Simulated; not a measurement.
Results of a calculation; reference values are marked as such.
All-electron atom: Lv in [Rn] 5f14 6d10 7s2 7p4 (a chosen configuration; the ground configuration is not known).

Code: a radial shooting solver on a logarithmic mesh with Libxc functionals. Model: scalar-relativistic Kohn-Sham, PBEsol, spin-polarised, spherical densities, point nucleus; open shells are filled with parallel spins first (spin-orbit coupling, left out, can overturn this in heavy ions).

Energy parts (hartree):
total: -51895.1976
kinetic: 73359.8278
electron-nucleus: -142653.9477
Hartree: 18122.3661
exchange-correlation: -723.4439

Orbitals (lengths in bohr, moments of r in powers of bohr; r(max) is where P^2 peaks; r(90%) holds 90 % of the orbital's charge):
orbital  occ.  eigenvalue (hartree)  r(90%)    r(max)   <1/r>      <r^4>
1s up       1             -7885.459  0.0174  0.004633   215.7  4.725e-08
1s down     1             -7885.458  0.0174  0.004633   215.7  4.725e-08
2s up       1             -1637.338  0.0605   0.03147   50.52  5.596e-06
2s down     1             -1637.337  0.0605   0.03147   50.52  5.596e-06
2p up       3             -1179.566  0.0654   0.03034   32.96  7.708e-06
2p down     3             -1179.566  0.0654   0.03034   32.96  7.708e-06
3s up       1             -442.4785   0.148   0.09221   17.59  0.0002031
3s down     1             -442.4781   0.148   0.09221   17.59  0.0002031
3p up       3             -321.3761   0.168    0.1030   12.92  0.0003330
3p down     3             -321.3757   0.168    0.1030   12.92  0.0003330
3d up       5             -256.5659   0.160   0.08574   11.53  0.0002729
3d down     5             -256.5656   0.160   0.08574   11.53  0.0002729
4s up       1             -128.9926   0.306    0.2051   7.602   0.003786
4s down     1             -128.9921   0.306    0.2051   7.602   0.003786
4p up       3             -90.03866   0.352    0.2348   5.900   0.006677
4p down     3             -90.03814   0.352    0.2348   5.900   0.006677
4d up       5             -65.43307   0.372    0.2380   5.253   0.008154
4d down     5             -65.43253   0.372    0.2380   5.253   0.008154
4f up       7             -43.28428   0.363    0.1998   4.880   0.007237
4f down     7             -43.28378   0.363    0.1998   4.880   0.007236
5s up       1             -34.98393   0.588    0.4072   3.601    0.05318
5s down     1             -34.98299   0.588    0.4072   3.601    0.05318
5p up       3             -21.93030   0.696    0.4751   2.844     0.1040
5p down     3             -21.92941   0.696    0.4751   2.844     0.1039
5d up       5             -12.83584   0.794    0.5214   2.435     0.1738
5d down     5             -12.83473   0.794    0.5214   2.435     0.1738
6s up       1              -7.14709    1.17    0.7940   1.671     0.8329
6s down     1              -7.14469    1.17    0.7940   1.671     0.8329
5f up       7              -4.60953   0.955    0.5662   2.019     0.3612
5f down     7              -4.60804   0.955    0.5662   2.019     0.3611
6p up       3              -3.46142    1.49    0.9737   1.263      2.164
6p down     3              -3.45924    1.49    0.9739   1.264      2.156
6d up       5              -0.96765    2.07     1.216  0.9191      8.192
6d down     5              -0.95936    2.05     1.215  0.9242      7.892
7s up       1              -0.82054    2.79     1.727  0.6646      26.71
7s down     1              -0.79494    2.76     1.716  0.6724      25.68
7p up       3              -0.20815    4.48     2.508  0.4156      176.8
7p down     1              -0.16724    4.62     2.488  0.4127      200.5

The highest occupied level is 7p down at -4.551 eV. Summed over all electrons, <r^2> = 96.46 bohr^2, which gives a Langevin (diamagnetic) susceptibility term of -76.4 x 10^-6 cm^3/mol. Spin moment in Bohr magnetons: 2.

Time and hardware: the run behind this needed 0.43 s (wall time) on one thread (processor not recorded).
